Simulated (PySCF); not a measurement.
Two species compared at the same levels of theory.

First species: C₄H₁₁ClSi₂.
Atom-mapped SMILES: `[CH3:1][Si@@H:2]1[SiH2:3][CH2:4][CH2:5][C@H:6]1[Cl:7]` (hydrogens: H8, H9, H10 on C1; H11 on Si2; H12, H13 on Si3; H14, H15 on C4; H16, H17 on C5; H18 on C6)

Second species: C3H12N2Si.
Atom-mapped SMILES: `[CH3:1][NH:2][NH:3][SiH:4]([CH3:5])[CH3:6]` (hydrogens: H7, H8, H9 on C1; H10 on N2; H11 on N3; H12 on Si4; H13, H14, H15 on C5; H16, H17, H18 on C6)

Cartesian coordinates in Å at the GFN2-xTB level; atoms count from 1:
```
atom  x, y, z in Å
C1     2.341   -0.958    0.713
N2     1.669   -0.781   -0.564
N3     0.801    0.339   -0.597
Si4   -0.638    0.519    0.349
C5    -1.612   -1.099    0.130
C6    -1.533    2.012   -0.395
H7     1.650   -1.077    1.557
H8     2.965   -0.084    0.896
H9     2.978   -1.837    0.640
H10    1.096   -1.599   -0.758
H11    1.336    1.162   -0.839
H12   -0.445    0.747    1.800
H13   -1.723   -1.356   -0.919
H14   -1.121   -1.933    0.624
H15   -2.607   -1.017    0.555
H16   -1.721    1.882   -1.455
H17   -2.488    2.161    0.095
H18   -0.958    2.924   -0.270
```

Levels: CAM-B3LYP/def2-SVPD for HOMO energy, LUMO energy, HOMO–LUMO gap and static isotropic polarisability; TDDFT CAM-B3LYP/def2-SVPD for lowest singlet excitation; TDA CAM-B3LYP/def2-SVPD for lowest triplet excitation (Tamm–Dancoff). Geometries: GFN2-xTB. All species are isolated and taken at one optimised geometry, non-relativistic unless stated. Electronic properties by PySCF.

The conformers computed, where there is a choice (atom-mapped SMILES and torsion angles):
- `[CH3:1][NH:2][NH:3][SiH:4]([CH3:5])[CH3:6]`: C1–N2–N3–Si4 -65°, N2–N3–Si4–C5 -49°

The conformers of `C[Si@@H]1[SiH2]CC[C@H]1Cl` aren't listed.

Q: Which has the higher LUMO energy?

A: The second: 1.22 eV against 0.83 eV, a difference of 0.39 eV.

Q: Which has the higher T1 energy?

A: The first: 5.76 eV against 5.65 eV, a difference of 0.11 eV.

Q: Which of the two has the higher S1 energy, and by how much?

A: The first: 6.34 eV against 5.84 eV, a difference of 0.50 eV.

Q: Which has the higher HOMO–LUMO gap?

A: The first: 9.61 eV against 8.84 eV, a difference of 0.77 eV.

Q: Which has the higher static isotropic polarisability?

A: The first: 112.8 au against 80.7 au, a difference of 32.1 au.

Q: Which of the two has the higher HOMO energy, and by how much?

A: The second: -7.62 eV against -8.78 eV, a difference of 1.16 eV.

On the first: S1 lies 3.27 eV below the HOMO–LUMO gap; its leading configuration is HOMO→LUMO, weight 0.71. The principal polarisabilities are 101.6, 116.5 and 120.2 au; their mean is the isotropic value.

On the second: The vertical singlet–triplet gap S1 − T1 is 0.19 eV (TDDFT singlet less Tamm–Dancoff triplet; S1: HOMO→LUMO, weight 0.70; T1: HOMO→LUMO, weight 0.62). S1 lies 3.00 eV below the HOMO–LUMO gap; its leading configuration is HOMO→LUMO, weight 0.70.

Timing: of two timed runs behind this (TDDFT CAM-B3LYP/def2-SVPD; inputs of 18 atoms), the shorter took 88 s of wall time and the longer 2.1 min, on one thread of AMD EPYC or Arm Neoverse N1. The hosts were shared, so the times are rough.
